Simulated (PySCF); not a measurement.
A GIAO shielding run with PySCF (density fitting, non-relativistic, gas phase) on SMILES C#C[C@@H](C)[C@@H]1SC[Si@@H]1F, C6H9FSSi:

```
$ OMP_NUM_THREADS=1 python probes_run.py task.json out

{"job": {"kind": "nmr", "xc": "PBE0", "basis": "pcSseg-1"}, "charge": 0, "multiplicity": 1}
C     -2.209176    -1.241044     1.308237
C     -1.589613    -0.864317     0.356136
C     -0.842496    -0.360994    -0.782421
C     -1.787700     0.254773    -1.815471
C      0.174384     0.667357    -0.279520
S      1.332636     1.233705    -1.613987
C      2.719054     0.455579    -0.680443
Si     1.610929     0.022354     0.805307
F      1.550155    -1.569458     1.047923
H     -2.753689    -1.599446     2.130155
H     -0.302795    -1.198143    -1.241821
H     -2.476053    -0.495784    -2.197214
H     -2.365469     1.058964    -1.363710
H     -1.210303     0.661054    -2.643880
H     -0.357142     1.539228     0.104165
H      3.125633    -0.380985    -1.244950
H      3.509024     1.183198    -0.518692
H      1.863860     0.640274     2.089008
```

Hardware: 1 thread of an Arm Neoverse N1, shared host. The job also computes population analyses, field gradients, ring-centre shieldings.

(1) How large is the calculation?

(2) How long does it take, and how much memory does it need?

Results:

(1) 84 electrons, 212 basis functions and 1143 auxiliary functions.

(2) 70 s of wall time, with 14 SCF cycles and 5 response iterations; peak memory 0.95 GiB. Times on a shared host scatter by some tens of per cent.
